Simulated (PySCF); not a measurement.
In(Cl)3(NH3) (Cl3H3InN), SMILES N.[Cl][In]([Cl])[Cl] (of its parts, which are bonded in the computed structure), neutral, multiplicity 1. Atoms are numbered in the order given.

```xyz
8

In     0.0000     0.0000     0.0740
Cl     2.0308     1.1725     0.3891
Cl     0.0000    -2.3449     0.3891
Cl    -2.0308     1.1725     0.3891
N      0.0000     0.0000    -2.2408
H     -0.8311     0.4798    -2.5948
H      0.0000    -0.9597    -2.5948
H      0.8311     0.4798    -2.5948
```

The structure is a stationary point at B3LYP-D3(BJ)/def2-SVP. The structure was generated by enumeration; whether it is a known compound was not checked. The def2 effective core potentials stand for the cores of In; spin–orbit coupling is left out.

All values below come from HF/def2-TZVP in PySCF.

ESP charges are fitted to the potential on shells at 1.4 to 2.0 van der Waals radii. Atomic charges (e):

| atom | Mulliken | ESP fit | Löwdin |
|---|---|---|---|
| In1 | 1.27 | ___ | -0.35 |
| Cl2 | -0.49 | ___ | -0.01 |
| Cl3 | -0.49 | ___ | -0.01 |
| Cl4 | -0.49 | ___ | -0.01 |
| N5 | -0.73 | ___ | -0.16 |
| H6 | 0.31 | ___ | 0.18 |
| H7 | 0.31 | ___ | 0.18 |
| H8 | 0.31 | ___ | 0.18 |

**Question.** Some entries are withheld; supply them. (An estimate is asked for; the answer gives what the named calculation found.)

**Answer.** 
- In1, ESP fit: 0.87
- Cl2, ESP fit: -0.36
- Cl3, ESP fit: -0.36
- Cl4, ESP fit: -0.36
- N5, ESP fit: -1.01
- H6, ESP fit: 0.41
- H7, ESP fit: 0.41
- H8, ESP fit: 0.41
